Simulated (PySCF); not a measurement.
Members of one series of related molecules.

All values: PBE0/pcSseg-1 (PySCF) at GFN2-xTB geometries, gas phase, one conformer each.

(1) Rank by the highest IAO charge on any atom, lowest value first.
A. `CO[Si@@H](O[SiH2]C#C)S[SiH3]`
B. `C#C[Si@@H]1CO[Si@@H](O[SiH3])O1`
C. `C#C[SiH2]O[Si@H](O)OC`

(2) Rank by dipole moment, lowest first.
A. `[CH:1]#[C:2][Si@@H:3]1[CH2:4][O:5][Si@@H:6]([O:7][SiH3:8])[O:9]1` with O5–Si6–O7–Si8 69°
B. `[CH:1]#[C:2][SiH2:3][O:4][Si@H:5]([O:6][CH3:7])[O:8][SiH3:9]` with C2–Si3–O4–Si5 -47°, Si3–O4–Si5–O6 141°, O4–Si5–O6–C7 -167°, O4–Si5–O8–Si9 60°
C. `[CH:1]#[C:2][SiH2:3][O:4][Si@H:5]([O:6][CH3:7])[S:8][SiH3:9]` with C2–Si3–O4–Si5 -28°, Si3–O4–Si5–O6 55°, O4–Si5–O6–C7 48°, O4–Si5–S8–Si9 111°

## Answers

(1) A (+1.238 e), B (+1.482 e), C (+1.499 e).

(2) B (1.67 D), A (1.93 D), C (3.26 D).

All values together:

```csv
SMILES,change,formula,μ (D),HOMO (eV),LUMO (eV),lowest IAO charge (e),highest IAO charge (e),lowest Hirshfeld charge (e),highest Hirshfeld charge (e)
C#C[SiH2]O[Si@H](OC)O[SiH3],parent,C3H10O3Si3,1.67,-8.36,-0.49,-0.890 (O),+1.492 (Si),-0.303 (O),+0.506 (Si)
C#C[Si@@H]1CO[Si@@H](O[SiH3])O1,ring closed by a new C-Si bond,C3H8O3Si3,1.93,-8.13,-0.69,-0.888 (O),+1.482 (Si),-0.315 (O),+0.509 (Si)
C#C[SiH2]O[SiH](OC)OC,Si replaced by C,C4H10O3Si2,1.63,-8.21,-0.37,-0.882 (O),+1.494 (Si),-0.297 (O),+0.497 (Si)
C#C[SiH2]O[Si@H](O)OC,terminal Si group replaced by H,C3H8O3Si2,1.54,-8.32,-0.41,-0.883 (O),+1.499 (Si),-0.313 (O),+0.500 (Si)
C#C[SiH2]O[Si@H](OC)S[SiH3],O replaced by S,C3H10O2SSi3,3.26,-7.32,-0.61,-0.881 (O),+1.238 (Si),-0.301 (O),+0.432 (Si)
```

Conformers: `[CH:1]#[C:2][SiH2:3][O:4][Si@H:5]([O:6][CH3:7])[O:8][SiH3:9]` with C2–Si3–O4–Si5 -47°, Si3–O4–Si5–O6 141°, O4–Si5–O6–C7 -167°, O4–Si5–O8–Si9 60°; `[CH:1]#[C:2][Si@@H:3]1[CH2:4][O:5][Si@@H:6]([O:7][SiH3:8])[O:9]1` with O5–Si6–O7–Si8 69°; `[CH:1]#[C:2][SiH2:3][O:4][SiH:5]([O:6][CH3:7])[O:8][CH3:9]` with C2–Si3–O4–Si5 -72°, Si3–O4–Si5–O6 -80°, O4–Si5–O6–C7 178°, O4–Si5–O8–C9 51°; `[CH:1]#[C:2][SiH2:3][O:4][Si@H:5]([OH:6])[O:7][CH3:8]` with C2–Si3–O4–Si5 -52°, Si3–O4–Si5–O6 26°, O4–Si5–O6–H 44°, O4–Si5–O7–C8 174°; `[CH:1]#[C:2][SiH2:3][O:4][Si@H:5]([O:6][CH3:7])[S:8][SiH3:9]` with C2–Si3–O4–Si5 -28°, Si3–O4–Si5–O6 55°, O4–Si5–O6–C7 48°, O4–Si5–S8–Si9 111°.

Task: Give the shifts from the parent, `C#C[SiH2]O[Si@H](OC)O[SiH3]`.

Result: 
```
                         SMILES  change in μ (D)  change in HOMO (eV)  change in LUMO (eV)
C#C[Si@@H]1CO[Si@@H](O[SiH3])O1            +0.26                +0.23                -0.20
          C#C[SiH2]O[SiH](OC)OC            -0.04                +0.15                +0.12
          C#C[SiH2]O[Si@H](O)OC            -0.13                +0.04                +0.08
    C#C[SiH2]O[Si@H](OC)S[SiH3]            +1.59                +1.04                -0.12
```

Cost: 5 timed runs behind this (PBE0/pcSseg-1 NMR shielding; inputs of 16 to 19 atoms) took 29 to 68 s of wall time each (median 54 s), on one thread of Arm Neoverse N1 or Arm Neoverse V1. The hosts were shared, so the times are rough.
